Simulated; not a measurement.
Values are calculated unless marked as measured or tabulated.
All-electron atom: Ts in [Rn] 5f14 6d10 7s2 7p5 (a chosen configuration; the ground configuration is not known). Code: a radial shooting solver on a logarithmic mesh with Libxc functionals. Model: Dirac Kohn-Sham, LDA (Slater exchange, Perdew-Zunger correlation), spin-unpolarised, spherical densities, point nucleus; open shells fill j = l - 1/2 first.

Radial electron density D(r) = 4 pi r^2 rho(r):

| r (bohr) | D(r) (e/bohr) |
|---|---|
| 0.0008151 | 92.00 |
| 0.001122 | 119.2 |
| 0.001558 | 150.9 |
| 0.002146 | 182.9 |
| 0.002955 | 210.5 |
| 0.00407 | 226.8 |
| 0.005604 | 225.3 |
| 0.007718 | 206.9 |
| 0.01063 | 186.3 |
| 0.01464 | 187.2 |
| 0.02032 | 217.5 |
| 0.02798 | 239.2 |
| 0.03853 | 217.4 |
| 0.05307 | 201.5 |
| 0.07308 | 238.4 |
| 0.1006 | 226.4 |
| 0.1386 | 175.0 |
| 0.1909 | 194.6 |
| 0.2649 | 140.7 |
| 0.3649 | 83.86 |
| 0.5025 | 81.93 |
| 0.692 | 51.23 |
| 0.9529 | 28.43 |
| 1.312 | 16.39 |
| 1.807 | 8.071 |
| 2.489 | 3.428 |
| 3.455 | 1.244 |
| 4.758 | 0.3412 |
| 6.552 | 0.05089 |
| 9.023 | 0.003062 |

D(r) has 5 maxima, at r = 0.00466, 0.0280, 0.0831, 0.195, 0.449 bohr, and minima at 0.0124, 0.0498, 0.143, 0.383 bohr, inside which lie 2.33, 10.42, 30.27, 63.89 electrons.

Timing: the run behind this took 0.34 s of wall time on one thread (processor not recorded).
